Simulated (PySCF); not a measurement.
C2HF2O2, charge +1, singlet, geometry from GFN2-xTB of the parent state (a state made from the parent by changing its charge).

The PySCF input:
```python
from pyscf import gto, scf, dft

mol = gto.M(
    atom='''
O     1.00908423    1.50155229    0.03543537
C     0.71160733    0.32632795    0.04060336
O     1.60255857   -0.67830943    0.12156161
C    -0.63484075   -0.16142983   -0.03898753
F    -1.68096637    0.62644498   -0.12569638
F    -0.96947956   -1.43320129   -0.03424534
H     2.50027146   -0.31452482    0.17380460
''',
    basis='6-31g',
    charge=1,
    verbose=4,
)

mf = dft.RKS(mol)
mf.xc = 'tpss'
mf.kernel()
mf.analyze()
```

**Question.** What does this run give for the number of basis functions, HOMO-LUMO gap, total energy, HOMO energy?

**Answer.** 
```yaml
number_of_basis_functions: 56
HOMO-LUMO gap: 1.04 eV
total_energy: -426.4593 Eh
HOMO energy: -14.18 eV
```
